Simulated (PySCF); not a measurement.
di-tert-butyl telluride (C8H18Te), SMILES CC(C)(C)[Te]C(C)(C)C.

The structure is a stationary point at B3LYP-D3(BJ)/def2-SVP. The def2 effective core potentials stand for the cores of Te; spin–orbit coupling is left out.

Two levels are set side by side: TDA-PBE/def2-SVP (PySCF) and TDA-LC-ωPBE/def2-SVP (PySCF). Vertical, same geometry. The lowest singlet is HOMO→LUMO 100 % with PBE and HOMO→LUMO 98 % with the other functional; states are paired by order. Differences are taken from unrounded values.

| quantity | TDA-LC-ωPBE |
|---|---|
| lowest singlet excitation (eV) | 4.06 |
| lowest triplet excitation (TDA) (eV) | 3.43 |

Question: What does TDA-PBE give, and how far is it from TDA-LC-ωPBE? (An estimate is asked for; the answer gives what the named calculation found.)

Answer: 
```json
[
 {"quantity": "lowest singlet excitation (eV)", "TDA-PBE": "3.73", "TDA-PBE minus TDA-LC-ωPBE": "-0.33"},
 {"quantity": "lowest triplet excitation (TDA) (eV)", "TDA-PBE": "3.18", "TDA-PBE minus TDA-LC-ωPBE": "-0.24"}
]
```

A lower first singlet is the usual sign of a functional without exact exchange. Differences between two approximate levels are no errors against the true value.

Rough cost on one machine, each run with all the roots and properties that it gave: TDA-LC-ωPBE against TDA-PBE about 3 times.
